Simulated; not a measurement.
Reactions of CH₄AlNO (`N=C[O][AlH2]`).

Computed with an electronic-structure code on PBE0-D4/def2-TZVP structures; ΔE is electronic, products minus reactants. CBS: MP2 limit from def2 TZ/QZ plus the TZ coupled-cluster correction, frozen cores. This one scheme is used for every species. Functionals use def2-TZVPP. For Br, Ga, Se outer-core shells are correlated without core-valence functions, which leaves a few kJ/mol of doubt a bond. Scalar relativity is left out up to krypton. One conformer a species, not always the lowest.

```json
{"reaction": "`N=C[O][AlH2]` + `O[SiH](O)O` → `O[SiH](O)[O][AlH2]` + `N=CO`", "PBE0-D4 (kJ/mol)": "-42", "CCSD/CBS(def2) (kJ/mol)": "-42", "r2SCAN-D4 (kJ/mol)": "-43", "CCSD(T)/CBS(def2) (kJ/mol)": "-41"}
{"reaction": "`N=C[O][AlH2]` + dimethylamine → `C[N](C)[AlH2]` + `N=CO`", "PBE0-D4 (kJ/mol)": "18", "CCSD/CBS(def2) (kJ/mol)": "27", "r2SCAN-D4 (kJ/mol)": "20", "CCSD(T)/CBS(def2) (kJ/mol)": "24"}
{"reaction": "`N=C[O][AlH2]` + `CCBr` → `[AlH2][CH2]CBr` + `N=CO`", "PBE0-D4 (kJ/mol)": "121", "CCSD/CBS(def2) (kJ/mol)": "134", "r2SCAN-D4 (kJ/mol)": "128", "CCSD(T)/CBS(def2) (kJ/mol)": "132"}
{"reaction": "`N=C[O][AlH2]` + H₂Se → `N=C[SeH]` + `[OH][AlH2]`", "PBE0-D4 (kJ/mol)": "7", "CCSD/CBS(def2) (kJ/mol)": "4", "r2SCAN-D4 (kJ/mol)": "6", "CCSD(T)/CBS(def2) (kJ/mol)": "2"}
{"reaction": "`N=C[O][AlH2]` + `[CH3][GaH2]` → `[AlH2][CH2][GaH2]` + `N=CO`", "PBE0-D4 (kJ/mol)": "89", "CCSD/CBS(def2) (kJ/mol)": "100", "r2SCAN-D4 (kJ/mol)": "95", "CCSD(T)/CBS(def2) (kJ/mol)": "97"}
{"reaction": "`N=C[O][AlH2]` + `CC(O)O` → `CC(O)[O][AlH2]` + `N=CO`", "PBE0-D4 (kJ/mol)": "-16", "CCSD/CBS(def2) (kJ/mol)": "-12", "r2SCAN-D4 (kJ/mol)": "-17", "CCSD(T)/CBS(def2) (kJ/mol)": "-13"}
{"reaction": "`N=C[O][AlH2]` + `C=N` → `C=NC=N` + `[OH][AlH2]`", "PBE0-D4 (kJ/mol)": "-12", "CCSD/CBS(def2) (kJ/mol)": "-13", "r2SCAN-D4 (kJ/mol)": "-12", "CCSD(T)/CBS(def2) (kJ/mol)": "-15"}
```

Largest T1 diagnostic: 0.015, for `N=C[O][AlH2]`.

Wall times of runs on species here (3 to 12 atoms): PBE0-D4/def2-TZVPP single point (17 runs), 0.56 to 6 s each on 2 to 4 threads; r2SCAN-D4/def2-TZVPP single point (17 runs), 1.3 to 8.5 s each on 2 to 4 threads; CCSD(T)/def2-TZVPP single point (17 runs), 1.4 s to 2.8 min each on 2 to 4 threads, plus one NVIDIA H100 GPU for one of the runs; PBE0-D4/def2-TZVP vibrational analysis (15 runs), 4.5 s to 5.2 min each on 2 to 4 threads. They ran on various AMD EPYC, Arm Neoverse and Intel Xeon processors (where recorded). Some hosts and some GPUs were shared, so the times are rough. The program was a development build.
